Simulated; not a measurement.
**Molecular dynamics of C2H10BClSi**

Input:

```yaml
crystal:
  periodic: [false, false, false]
  atoms:
    - { symbol: B, position_ang: [-0.1351, 0.4012, 0.2067] }
    - { symbol: Cl, position_ang: [-1.1435, 2.2542, -0.3111] }
    - { symbol: C, position_ang: [1.3753, 0.788, 0.5439] }
    - { symbol: C, position_ang: [-1.048, -0.3209, 1.2973] }
    - { symbol: H, position_ang: [-0.6275, 0.6897, -0.9373] }
    - { symbol: Si, position_ang: [-0.0428, -0.9496, -1.6293] }
    - { symbol: H, position_ang: [1.4569, 1.3209, 1.4902] }
    - { symbol: H, position_ang: [1.8243, 1.4253, -0.2169] }
    - { symbol: H, position_ang: [2.0064, -0.0959, 0.635] }
    - { symbol: H, position_ang: [-1.1826, 0.3034, 2.1796] }
    - { symbol: H, position_ang: [-0.5918, -1.2467, 1.6448] }
    - { symbol: H, position_ang: [-2.0433, -0.5681, 0.9327] }
    - { symbol: H, position_ang: [0.6203, -2.0588, -0.9416] }
    - { symbol: H, position_ang: [0.8313, -0.4944, -2.709] }
    - { symbol: H, position_ang: [-1.2999, -1.4482, -2.1849] }
magnetization:
  spin_polarized: true
basis:
  gaussian: { orbitals: STO-3G }
hamiltonian:
  xc: pbe0
  dispersion: d4
md:
  timestep: 0.5
  n_steps: 150
  ensemble: nve
  temperature: 600.0
  initial_velocities: maxwell_boltzmann
  seed: 58613
```

Command:

```bash
$ dft run input.yaml --threads 1 --pin off --max-ram 2048MiB --backend cpu --events-out ev --progress --plain --runs-dir out
```

It starts from a rough guess of a transition structure, not a stationary point.

Output, in part (warnings, step lines):

```
md step     0: t =     0.00 fs  T =   600.0 K  F+E_penalty+E_count = -23041.22643049 eV  E_kin = 1.008228 eV  conserved = -23040.21820250 eV  (23 SCF iters)
[... lines left out ...]
Error: SIGTERM received: run cancelled behind 1010 evaluations of the mean field
```

The steps, from the saved trajectory:

| time (fs) | T (K) | potential energy less start (eV) | conserved less start (meV/atom) |
| --- | --- | --- | --- |
| 0.0 | 600 | 0.000 | 0.00 |
| 2.0 | 419 | 0.311 | 0.49 |
| 4.0 | 491 | 0.187 | 0.28 |
| 6.0 | 603 | -0.003 | 0.17 |
| 8.0 | 578 | 0.042 | 0.38 |
| 10.0 | 788 | -0.313 | 0.23 |
| 12.0 | 1057 | -0.767 | 0.11 |
| 14.0 | 1044 | -0.745 | 0.14 |
| 16.0 | 862 | -0.433 | 0.51 |
| 18.0 | 1102 | -0.842 | 0.10 |
| 20.0 | 1062 | -0.777 | -0.03 |
| 22.0 | 744 | -0.233 | 0.61 |
| 24.0 | 1033 | -0.729 | -0.08 |
| 26.0 | 969 | -0.615 | 0.31 |
| 28.0 | 940 | -0.567 | 0.26 |
| 30.0 | 1005 | -0.675 | 0.33 |
| 32.0 | 1122 | -0.878 | -0.08 |
| 34.0 | 887 | -0.474 | 0.51 |
| 36.0 | 1118 | -0.867 | 0.20 |
| 38.0 | 1362 | -1.283 | -0.15 |
| 40.0 | 1022 | -0.701 | 0.52 |
| 42.0 | 1042 | -0.741 | 0.16 |
| 44.0 | 1017 | -0.699 | 0.12 |
| 46.0 | 831 | -0.382 | 0.42 |
| 48.0 | 1003 | -0.677 | 0.07 |
| 50.0 | 1124 | -0.878 | 0.16 |
| 52.0 | 1045 | -0.746 | 0.18 |
| 54.0 | 940 | -0.564 | 0.48 |
| 56.0 | 1203 | -1.013 | 0.02 |
| 58.0 | 1096 | -0.832 | 0.09 |
| 60.0 | 949 | -0.579 | 0.46 |
| 62.0 | 1196 | -1.004 | -0.10 |
| 64.0 | 997 | -0.660 | 0.46 |

The run was cut off at its time limit. The conserved energy stayed within 0.66 meV per atom of its start (net change 0.43 meV per atom), so the integration is sound. The system heated up, since it started high on the potential surface and ran downhill. The run was cut off by its time limit. A run of 0.065 ps of so small a system gives no equilibrium averages. The orbitals stay closed-shell, which can raise the energy where a bond breaks towards radicals; this wasn't checked here. Limits of this set-up: minimal basis.

The step under study would form B1–Si6, Cl2–H5 and break B1–Cl2, H5–Si6. These pairs go: B1–Si6 2.28 → 3.90 Å, Cl2–H5 1.76 → 3.48 Å, B1–Cl2 2.17 → 1.75 Å, H5–Si6 1.87 → 1.59 Å. In the last frame they stand as before the step (other bonds may differ from the relaxed reactants and products). Also parted: B1–H5 1.28 → 3.14 Å. It ends as C2H6BCl + H4Si. Pairs count as bonded within 1.25 times the sum of covalent radii (0.12 Å more for H–H).

Last frame:

```xyz
15
Properties=species:S:1:pos:R:3
B -0.248 1.081 0.650
Cl -1.149 2.444 0.014
C 1.349 1.160 0.660
C -1.187 -0.085 1.220
H -0.603 -0.192 -2.199
Si 0.060 -1.634 -2.128
H 1.964 1.780 1.318
H 1.680 1.507 -0.411
H 1.634 0.108 0.655
H -1.756 0.148 2.140
H -0.470 -0.951 1.436
H -2.009 -0.296 0.555
H 0.635 -1.989 -0.710
H 1.233 -1.800 -2.978
H -0.798 -2.631 -2.666
```

Run time: 24 min on 1 CPU thread of a shared host.
